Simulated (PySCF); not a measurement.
Compound: [W(SCN)(CO)5]-, C₆NO₅SW (charge -1 and singlet state).
Bonds: W1–S2, W1–C5, W1–C7, W1–C9, W1–C11, W1–C13, S2–C3, C3–N4, C5–O6, C7–O8, C9–O10, C11–O12, C13–O14.

The closed-shell ground state was solved at several levels (PySCF, density fitting, gas phase). Isolated species at its PBE0-D3(BJ)/def2-SVP geometry, gas phase. Atoms past krypton carry effective core potentials; spin–orbit coupling is left out. The geometry's basis has no diffuse functions, a weakness for an anion. No diffuse functions stand in pcSseg-1 (def2-TZVP on W), which bears on an anion's orbital energies.

| level | basis functions | HOMO (eV) | LUMO (eV) | gap (eV) |
| --- | --- | --- | --- | --- |
| PBE0/pcSseg-1 (def2-TZVP on W) | 268 | -2.43 | 1.50 | 3.93 |
| B3LYP/pcSseg-1 (def2-TZVP on W) | 268 | -2.22 | 1.34 | 3.56 |

Question: What might PBE0/def2-SVPD (317 basis functions) give for the same quantities?

Answer: HOMO -2.56 eV, LUMO 1.34 eV, gap 3.90 eV.

Question: Over all these levels, which gives the widest orbital gap and which the narrowest?

Answer: PBE0/pcSseg-1 (def2-TZVP on W) (global hybrid, 25 % exact exchange) has the widest, 3.93 eV, and B3LYP/pcSseg-1 (def2-TZVP on W) (global hybrid, 20 % exact exchange) the narrowest, 3.56 eV. The two share the basis. From the narrowest to the widest the HOMO moves by -0.21 eV and the LUMO by +0.16 eV.

Wall times with 14 atoms in the input: B3LYP/pcSseg-1 W:def2-TZVP NMR shielding, 87 s; PBE0/pcSseg-1 W:def2-TZVP NMR shielding, 2.1 min; TDDFT PBE0/def2-SVPD, 3.4 min. They ran on one thread of Arm Neoverse V1. This isn't a like-for-like benchmark. The hosts were shared with other jobs.
